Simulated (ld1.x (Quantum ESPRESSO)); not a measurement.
Pseudopotential generation for Ba: ultrasoft, PBE, scalar-relativistic.

ld1.x (Quantum ESPRESSO) 7.5 input, shortened:

```
&input
   title='Ba', zed=56., rel=1, dft='PBE', iswitch=3,
   config='[Xe] 5d0 6s1 6p0'
 /
 &inputp
   pseudotype=3, tm=.true., lloc=-2, rcloc=2.30,
   nlcc=.false.
 /
6
5S  1  0   2.00   0.00  2.05  2.20  0.0
6S  2  0   1.00   0.00  2.05  2.20  0.0
5P  2  1   6.00   0.00  2.85  3.35  0.0
6P  3  1   0.00   0.00  2.85  3.35  0.0
5D  3  2   0.00   0.00  2.20  2.55  0.0
5D  3  2   0.00   0.55  2.20  2.55  0.0
 &test
   configts(1)='5s2 5p6 5d0 6s1 6p0'
 /
```

(1) Is the overlap operator S = 1 + Σ q|β⟩⟨β| positive definite (Bessel basis up to 400 Ry)?

## Answers

(1) No: its lowest eigenvalue is -0.055, in the p channel, so the generalised eigenproblem breaks down once the basis is large enough.

Its largest configuration-test error is -479 meV (5s2 5p6 5d0 6s2 6p0). Test run stopped at test 2 of 7 (negative rho).

A Bessel basis up to 400 Ry misses an occupied level by 0.39 Ry, so cutoffs and ghosts were not judged. Its overlap operator is not positive definite in a basis up to 400 Ry (lowest eigenvalue p -0.06), so the file is unfit for use: the generalised eigenproblem breaks down once the basis is large enough, and its test numbers describe a broken file. The potential misses its own reference levels by up to 0.7 eV.

Timing: the calculation behind this took 2.7 s on one thread (processor not recorded).
